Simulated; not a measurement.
A nudged elastic band was laid between two geometries of BClH3N + H2O (9 atoms, charge 0, multiplicity 1).

Computed with RKS PBE0-D4/6-31G* in the program.

```
movable images  : 5
climbing image  : yes
spring          : 5.0 eV/Å²
optimiser       : quadratic models (default)
start path      : through a guess of the saddle point
force threshold : 0.03 eV/Å
iteration limit : 60
end points      : relaxed
```

Image 0:

```xyz
9
Properties=species:S:1:pos:R:3
B -0.173 -0.358 -0.109
H -0.255 -0.901 0.949
Cl 1.450 0.108 -0.707
N -1.270 -0.177 -0.934
H -2.204 -0.401 -0.626
H -1.224 0.278 -1.833
O -0.069 1.984 1.535
H 0.596 2.171 0.859
H 0.407 1.426 2.165
```

Image 6:

```xyz
9
Properties=species:S:1:pos:R:3
B -0.077 0.597 -0.657
H 0.005 0.042 3.426
Cl 1.467 0.129 -1.445
N -1.276 0.088 -1.158
H -1.323 -0.537 -1.945
H -2.163 0.327 -0.742
O -0.070 1.439 0.416
H 0.822 1.717 0.652
H -0.126 0.328 2.751
```

**Question.** What changes between the two ends?

**Answer.** Bonds broken: B1–H2, O7–H9. Bonds formed: B1–O7, H2–H9. BClH3N + H2O becomes BClH3NO + H2.

**Question.** What energy profile does the band end with?

**Answer.** The run converged. The highest image is number 2 of 0 to 6, 32.0 kcal/mol above the first end and 55.3 kcal/mol above the last; the last end lies 23.2 kcal/mol below the first. Neighbouring images differ by up to 2.1 eV, so the band resolves the path poorly. A vibrational analysis at the climbing image gives one clearly imaginary mode, 1471i cm⁻¹: a first-order saddle point. The orbitals stay closed-shell, which can raise the energy where a bond breaks towards radicals; this wasn't checked here.

| image | path coordinate (Å) | energy (kcal/mol) | B1–H2 (Å) | O7–H9 (Å) | B1–O7 (Å) |
| --- | --- | --- | --- | --- | --- |
| 0 | 0.00 | 0.0 | 1.19 | 0.97 | 2.86 |
| 1 | 1.70 | 7.5 | 1.20 | 0.97 | 1.70 |
| 2 | 3.41 | 32.0 | 1.39 | 1.22 | 1.57 |
| 3 | 4.31 | -15.5 | 2.25 | 2.05 | 1.37 |
| 4 | 5.22 | -22.6 | 3.08 | 2.64 | 1.36 |
| 5 | 6.13 | -23.1 | 3.70 | 2.63 | 1.36 |
| 6 | 7.04 | -23.2 | 4.12 | 2.59 | 1.36 |

**Question.** What is the geometry of the highest image?

**Answer.** 
```xyz
9
Properties=species:S:1:pos:R:3
B -0.128 0.267 0.120
H -0.381 -0.260 1.383
Cl 1.470 -0.464 -0.351
N -1.183 0.195 -0.837
H -1.284 -0.651 -1.378
H -2.073 0.615 -0.615
O 0.022 1.697 0.747
H 0.956 1.962 0.707
H -0.141 0.769 1.522
```

The run took 9.6 min on 1 thread of Arm Neoverse V2, on a shared host, peak memory 0.17 GiB.
